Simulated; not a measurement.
Program: an electronic-structure code. Geometries: PBE0-D4/def2-TZVP. ΔE: electronic, gas phase. CCSD(T)/CBS adds triple-zeta CCSD(T) − MP2 to the extrapolated MP2 energy (def2 sets, frozen cores). This one scheme is used for every species. Functionals use def2-TZVPP. One conformer a species, not always the lowest.

Reaction (ligand exchange at the Si–O bond): `O[SiH2]C[SiH2]Cl` + HCl → `Cl[SiH2]C[SiH2]Cl` + H₂O

Problem. Is it downhill or uphill in electronic energy at CCSD(T)/CBS, and by how much? (Best estimate.)

Solution. The program gave: Downhill: ΔE = -2.3 kcal/mol.

Problem. What do these levels give: PBE0-D4, ωB97M-V, B2PLYP, r2SCAN, MP2/def2-TZVPP, CCSD/def2-TZVPP? (An estimate is asked.)

Solution. The calculation gave: PBE0-D4 -3.0, ωB97M-V -1.6, B2PLYP -1.0, r2SCAN -1.7, MP2/def2-TZVPP -1.9, CCSD/def2-TZVPP -0.8 kcal/mol.

Largest T1 diagnostic among the species: 0.010.

In def2-TZVPP, CCSD(T) changes the Hartree–Fock value by −0.7 kcal/mol (the triples alone add −0.3 kcal/mol) and MP2 changes it by −1.6 kcal/mol.

Wall times of runs on species here (2 to 12 atoms): B97M-V/def2-TZVPP single point (3 runs), 0.55 to 21 s each on 2 threads; wB97M-V/def2-TZVPP single point (4 runs), 0.55 to 30 s each on 2 to 4 threads. The processor was Arm Neoverse V2 (where recorded). Some hosts were shared with other jobs. The program was a development build.
